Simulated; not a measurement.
A set of 12 reactions (group exchange), with CCSD(T)/CBS values in kJ/mol:

```
                                                                       reaction      ΔE
              `[O]=[W]([F])(=[S])[Cl]` + CH₄ → `[CH3][W](=[O])(=[S])[Cl]` + H–F   114.1
                      `C=C[O][SnH3]` + `C=C(N)Br` → `[Br][SnH3]` + `C=COC(=C)N`   -76.4
                  `O=C[SiH](O)S` + `C/N=C(/O)F` → `O[SiH](F)S` + `C/N=C(/O)C=O`  -197.2
                    `CO[Si](O)(Cl)Cl` + `CC(F)S` → `O[Si](F)(Cl)Cl` + `COC(C)S`   -49.0
                                  `CB[Te]C` + `FC(F)F` → `C[Te]C(F)(F)F` + `BC`   138.9
                              `C#CCC#N` + `COC(=O)OC` → `C#CCOC(=O)OC` + `CC#N`   -14.8
      `[F][GeH]([F])[GeH3]` + `C=C=CO` → `C=C=[CH][GeH3]` + `[OH][GeH]([F])[F]`  -103.7
                              `C[SiH2]B(O)Cl` + `C=C` → `C=C[SiH2]B(O)Cl` + CH₄    -6.5
           `[F][Al]([SiH3])[SH]` + `C=C(O)F` → `[F][Al]([F])[SiH3]` + `C=C(O)S`   -91.5
`[F][Ge]([Cl])([Cl])[Cl]` + `C=NC[SeH]` → `[Cl][Ge]([Cl])([Cl])[SeH]` + `C=NCF`    10.7
                        `B[Si](C)(N)O` + `CCC(C)O` → `C[Si](C)(N)O` + `BCC(C)O`   -80.1
                           `CO[SiH2]BO` + `[AlH3]` → `CO[SiH2][BH][AlH2]` + H₂O   158.6
```

Calculated with an electronic-structure code (gas phase, PBE0-D4/def2-TZVP geometries, no zero-point term in ΔE). CBS: MP2 limit from def2 TZ/QZ plus the TZ coupled-cluster correction, frozen cores. This one scheme is used for every species. Double bonds are as drawn, so ΔE can hold a change between cis and trans. DFT in def2-TZVPP. B3LYP here is the variant with VWN-RPA as its local correlation; programs differ in this. Elements past krypton have def2 core potentials. For Br, Ge, Se, Sn, Te, W outer-core shells are correlated without core-valence functions, which leaves a few kJ/mol of doubt a bond. Scalar relativity is left out up to krypton. Each species was taken in one conformer, which may not be the lowest.

Task: Give the mean, mean absolute and largest difference (level minus CCSD(T)/CBS, kJ/mol) for: r2SCAN-D4, PBE0-D4, B3LYP-D4, ωB97M-V, B2PLYP, PBE, r2SCAN, B3LYP, HF/def2-TZVPP, MP2/def2-TZVPP, CCSD/def2-TZVPP, CCSD(T)/def2-TZVPP, SCS-MP2/def2-QZVPP, MP2/CBS(def2). (Best estimate.)

Result: the program gave:
```json
{"level": "r2SCAN-D4", "mean": "3.8", "mean absolute": "8.2", "largest": "26.0"}
{"level": "PBE0-D4", "mean": "3.9", "mean absolute": "8.5", "largest": "19.4"}
{"level": "B3LYP-D4", "mean": "3.6", "mean absolute": "8.4", "largest": "20.2"}
{"level": "ωB97M-V", "mean": "2.6", "mean absolute": "8.4", "largest": "15.2"}
{"level": "B2PLYP", "mean": "3.5", "mean absolute": "4.9", "largest": "20.1"}
{"level": "PBE", "mean": "7.2", "mean absolute": "10.7", "largest": "31.5"}
{"level": "r2SCAN", "mean": "4.2", "mean absolute": "8.3", "largest": "27.3"}
{"level": "B3LYP", "mean": "5.3", "mean absolute": "9.9", "largest": "27.8"}
{"level": "HF/def2-TZVPP", "mean": "2.4", "mean absolute": "11.0", "largest": "-33.9"}
{"level": "MP2/def2-TZVPP", "mean": "0.0", "mean absolute": "6.5", "largest": "-17.2"}
{"level": "CCSD/def2-TZVPP", "mean": "1.6", "mean absolute": "3.0", "largest": "7.4"}
{"level": "CCSD(T)/def2-TZVPP", "mean": "2.0", "mean absolute": "2.9", "largest": "5.7"}
{"level": "SCS-MP2/def2-QZVPP", "mean": "0.3", "mean absolute": "4.8", "largest": "-11.9"}
{"level": "MP2/CBS(def2)", "mean": "-2.0", "mean absolute": "6.0", "largest": "-12.9"}
```

The largest T1 diagnostic in the set is 0.023, for `[CH3][W](=[O])(=[S])[Cl]` (customary mark 0.02).

CCSD(T)/CBS is a level of theory with its own doubt, and the functionals carry their triple-zeta basis error, so these figures describe this set and don't rank the functionals.

Wall times of runs on species here (2 to 15 atoms): PBE0-D4/def2-TZVPP single point (47 runs), 0.15 to 7 s each on 2 to 4 threads, plus one NVIDIA H100 GPU for 3 of the runs; r2SCAN-D4/def2-TZVPP single point (47 runs), 0.45 to 10 s each on 2 to 4 threads, plus one NVIDIA H100 GPU for 3 of the runs; B97M-V/def2-TZVPP single point (33 runs), 0.45 to 17 s each on 2 to 4 threads; wB97M-V/def2-TZVPP single point (47 runs), 0.55 to 20 s each on 2 to 4 threads, plus one NVIDIA H100 GPU for 3 of the runs; PBE0-D4/def2-TZVP relaxation (47 runs), 0.76 s to 2.7 min each on 2 to 4 threads, plus one NVIDIA H100 GPU for 4 of the runs; PBE0-D4/def2-TZVP vibrational analysis (33 runs), 0.8 s to 4.3 min each on 2 to 4 threads, plus one NVIDIA H100 GPU for one of the runs. They ran on various AMD EPYC, Arm Neoverse and Intel Xeon processors (where recorded). Some hosts and some GPUs were shared, and the program was a development build.
